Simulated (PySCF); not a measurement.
Compound: C7H12F (doublet state).
Z-matrix (Å and degrees, GFN2-xTB geometry), rows numbered from 1:
```
C 
C   1  1.4651
C   2  1.5585  1  113.14
C   3  1.5379  2  106.91  1  -141.59
C   4  1.5284  3  105.57  2    -7.35
C   5  1.5260  4  103.42  3    30.90
C   6  1.5186  2  111.74  1   -76.53
F   7  1.3756  6  110.63  2   175.84
H   1  1.0737  2  119.74  3    61.62
H   1  1.0718  2  121.80  3  -114.29
H   2  1.0939  1  109.97  3   121.93
H   3  1.0897  2  109.73  1   -21.33
H   3  1.0886  2  109.67  1    96.75
H   4  1.0892  3  111.82  2  -129.10
H   4  1.0902  3  110.08  2   111.05
H   5  1.0888  4  112.69  3   152.48
H   5  1.0918  4  110.44  3   -86.17
H   6  1.0938  2  109.30  1    43.74
H   7  1.0954  6  111.11  2    57.51
H   7  1.0954  6  111.63  2   -65.68
```

The hyperfine couplings belong to this conformer and change with its torsions.

The species is `[CH2][C@@H]1CCC[C@H]1CF` [radical].

Method: PySCF, UKS B3LYP, pcH-1 on C F H, non-relativistic, mean-field spin-orbit, GIAO. Geometry: GFN2-xTB, one conformer, isolated molecule. A GFN2-xTB geometry isn't a minimum of the functional, and hyperfine couplings can be far from their values at a DFT geometry. Stability of the SCF solution: not tested.

Task: Break the g tensor into its mass correction, gauge correction and orbital-Zeeman/spin–orbit terms.

Result: 
```json
{"Δg (ppm)": "relativistic mass correction", "1": "-145", "2": "-145", "3": "-145"}
{"Δg (ppm)": "gauge correction", "1": "7", "2": "40", "3": "25"}
{"Δg (ppm)": "orbital Zeeman/spin–orbit", "1": "-53", "2": "501", "3": "884"}
{"Δg (ppm)": "total", "1": "-191", "2": "395", "3": "764"}
```

So g = 2.00213, 2.00271, 2.00308 and g_iso = 2.00264; the tensor is rhombic: the two nearest values differ by 39 % of g3 − g1. Axes: g3 points within 6° of the C1–H9 bond.

Task: At 9.698 GHz, how far is the centre of the isotropic spectrum from where a free electron (g = 2.002319) resonates?

Result: B = hν/(g μB) with μB/h = 13.99624 MHz/mT gives 346.05 mT for the free electron and 345.99 mT at g_iso, 0.06 mT lower.

Task: What are the electron Larmor frequencies g μB B/h along the three axes at 340 mT?

Result: 9.5276, 9.5304, 9.5321 GHz for g1, g2 and g3, a range of 4.5 MHz.

Task: What effective moment and Curie constant follow for a powder?

Result: With the mean of g² = 4.0106 and S(S+1) = 0.75: μ_eff = √(⟨g²⟩S(S+1)) = 1.734 μB and χT = 0.12505·⟨g²⟩·S(S+1) = 0.376 cm³ K/mol (cgs; spin-Hamiltonian part alone).

Task: In a frozen sample, at which fields do the three g values resonate at 9.5, 34, 94 and 263 GHz (hyperfine left aside), and which band first spreads them over more than twice a line width of 0.3 mT?

Result: 
| band | GHz | B(g3) mT | B(g2) mT | B(g1) mT | spread mT |
| --- | --- | --- | --- | --- | --- |
| X | 9.5 | 338.85 | 338.92 | 339.02 | 0.16 |
| Q | 34.0 | 1212.74 | 1212.97 | 1213.32 | 0.58 |
| W | 94.0 | 3352.88 | 3353.49 | 3354.47 | 1.60 |
| J | 263.0 | 9380.92 | 9382.64 | 9385.39 | 4.47 |

The spread grows in proportion to the frequency. W band is the first where it exceeds 0.6 mT.

The largest Mulliken spin populations are on C1 (+1.08) and C2 (-0.09). No atom but C1 exceeds +0.15. The angles at C1 add up to 359.9°, so it is planar; its axial dipolar tensor and the negative couplings of its protons fit spin in a p orbital normal to that plane.

The HOMO–LUMO gaps are 6.73 eV among the α and 6.90 eV among the β orbitals.

The PySCF run behind this (20 atoms in its input) took 3.7 min of wall time on one thread of Intel Xeon at 2.5 GHz, with a peak memory of 1 GiB. The host was shared, so the time is rough.
